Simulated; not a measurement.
Species: Bk88+. Configuration: [He] 2s2 2p5.

All-electron calculation, scalar-relativistic Kohn-Sham, BLYP, spin-polarised, spherical densities, finite nucleus; open shells are filled with parallel spins first (spin-orbit coupling, left out, can overturn this in heavy ions); Fermi nuclear charge, rms radius 5.82 fm (estimated from 0.836 A^(1/3) + 0.57 fm). Program: a radial shooting solver on a logarithmic mesh with Libxc functionals.

Energy parts (eV):
total: -527758.74
kinetic: 684545.83
electron-nucleus: -1233397.20
Hartree: 26026.16
exchange-correlation: -4933.54

Orbitals (lengths in bohr, moments of r in powers of bohr; <r^-3> diverges for s and p1/2; r(max) is where P^2 peaks; r(90%) holds 90 % of the orbital's charge):
orbital	occ.	eigenvalue (eV)	r(max)	<r^-3>	r(90%)	<r>
1s up	1	-142148.6	0.007356	-	0.0234	0.01258
1s down	1	-142127.8	0.007355	-	0.0234	0.01258
2s up	1	-34579.47	0.04403	-	0.0812	0.05199
2s down	1	-34545.14	0.04403	-	0.0813	0.05201
2p up	3	-29962.38	0.03801	62420	0.0798	0.04886
2p down	2	-29924.04	0.03803	62370	0.0798	0.04889

The highest occupied level is 2p down at -29924 eV. The electron density at the nucleus is 1.017e+07 e/bohr^3 (large components only).

The run behind this took 0.09 s of wall time on one thread (processor not recorded).
